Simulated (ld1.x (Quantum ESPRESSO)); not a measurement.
The numbers below are computed, except where a source is named.
# Hardness and transferability of assorted potentials

Generated with ld1.x 7.5 (TM, RRKJ, ultrasoft, PAW), atompaw 4.2 or ONCVPSP 4.0.1. The cutoff is in Ry: for ld1.x and atompaw files where the sum of valence levels is converged to 10 mRy in a Bessel basis, for ONCV files where the hardest occupied wave has 1 mHa per electron of residual kinetic energy. The error is the largest all-electron minus pseudo excitation energy over each file’s own four to seven test configurations (ionisations up to +4, promotions, holes and added fractions of an electron), all of which were solved. The labels leave out finer settings (local radius, basis sizes, second energies), which also bear on the numbers. Spin-polarised tests are not counted. The rows are a selection from randomly drawn settings: files with unsolved tests, undetermined cutoffs or missed reference levels are left out.

A true bound ghost makes a file unfit for plane-wave use even where its test errors are small: the radial tests pick states by their node count and pass the ghost by.

| element | potential | cutoff (Ry) | largest error (meV) | bound ghosts |
| --- | --- | --- | --- | --- |
| As | RRKJ, PBE, scalar-relativistic, rc 1.75/1.90/1.20 (spd), local smoothed, core correction no, reference 3d10 4s1.75 4p3.25 | 180 | +36 | none |
| Br | TM, LDA (PZ), scalar-relativistic, rc 1.40/1.40 (sp), local p, core correction no, reference 4s2 4p3 | 50 | +35 | none |
| Tc | RRKJ, LDA (PZ), fully relativistic, rc 2.15/1.50/1.25 (spd), local s, core correction yes, reference 4p6 4d5 5s2 5p0 | 80 | -338 | none |
| Ru | TM, LDA (PZ), fully relativistic, rc 2.10/3.45/1.40 (spd), local s, core correction yes, reference 4d7 5s1 5p0 | 55 | -1770 | none |
| Hg | RRKJ, LDA (PZ), fully relativistic, rc 1.60/2.25/1.85 (spd), local s, core correction no, reference 5d10 6s1.5 6p0.5 | 45 | -213 | none |
| At | TM, Wu–Cohen, non-relativistic, rc 2.05/1.80 (sp), local smoothed, core correction no, reference 6s1 6p6 | 40 | -89 | s, d, p |
| Md | RRKJ, LDA (PZ), scalar-relativistic, rc 1.85/2.00/3.60/1.25 (spdf), local s, core correction no, reference 5f13 6s2 6p6 6d0 7s0 7p0 | 140 | +1787 | none |

Task: Fill in the row for Ar: PAW, LDA (PZ), non-relativistic, rc 1.25/1.30/1.30 (spd), local smoothed, core correction yes, reference 3s2 3p5.5.

Result: cutoff 35 Ry, largest error -63 meV, bound ghosts: none.

Task: Fill in the row for Sr: PAW, PBEsol, scalar-relativistic, rc 2.50/2.30/3.80 (spd), local smoothed, core correction yes, reference 4s2 4p6 4d0.5 5s1.5 5p0.

Result: cutoff 15 Ry, largest error +2.6 meV, bound ghosts: none.

Cost: 9 timed runs behind this took 1.7 to 8.9 s of wall time each (median 3 s), on one thread (processor not recorded).
